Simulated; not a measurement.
Initial-state core-level shifts of neutral protactinium when its valence configuration changes from [Rn] 5f2 6d1 7s2. Method: scalar-relativistic Kohn-Sham, PBE, spin-unpolarised, spherical densities, finite nucleus; Fermi nuclear charge, rms radius 5.6995 fm; computed with a radial shooting solver on a logarithmic mesh with Libxc functionals. Shifts are changes of the shell-averaged eigenvalues in eV (positive: less bound); the change of the density at the nucleus, which sets a Mossbauer isomer shift, is in e/bohr^3, on a base of 6.298e+06.

valence,2s,3p,4s,5s,density at nucleus
5f2 7s2 7p1,-2.399,-2.374,-2.371,-2.367,+41.0
5f1 6d1 7s2 7p1,-6.945,-7.257,-7.193,-7.094,+152.9
5f1 6d2 7s2,-4.297,-4.625,-4.569,-4.483,+104.6
5f2 6d1 7s1 7p1,-1.330,-1.326,-1.329,-1.328,-126.1
5f0.5 6d1 7s2 7p1.5,-10.804,-11.304,-11.191,-11.003,+239.9
5f3 7s2,+3.287,+3.523,+3.496,+3.470,-80.1
5f3 7s1 7p1,+2.164,+2.419,+2.388,+2.361,-197.7
5f2 6d2 7p1,-0.433,-0.446,-0.453,-0.452,-273.9

Cost: 9 timed runs behind this took 0.17 to 0.25 s of wall time each (median 0.18 s), on one thread (processor not recorded).
